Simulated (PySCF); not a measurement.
PySCF was given this input:
```python
from pyscf import gto, scf, mp

mol = gto.M(
    atom='''
Si    0.06685327   -0.42675674    0.00274181
O    -0.16591088    1.05908930   -0.00680439
H    -0.98465592   -1.43401683   -0.00031696
H     1.37599714   -1.06410322    0.01636676
''',
    basis='6-311g**',
    verbose=4,
)

mf = scf.RHF(mol)
mf.kernel()

pt = mp.MP2(mf, frozen=6)
pt.kernel()
print('E(MP2) = %.10f' % pt.e_tot)
```

What does this run give for the SCF-reference HOMO energy, MP2 correlation energy, nuclear repulsion energy, number of basis functions?


```
Property                        Value
-------------------------  ----------
SCF-reference HOMO energy   -12.02 eV
MP2 correlation energy     -0.3037 Eh
nuclear repulsion energy   53.0306 Eh
number of basis functions          56
```
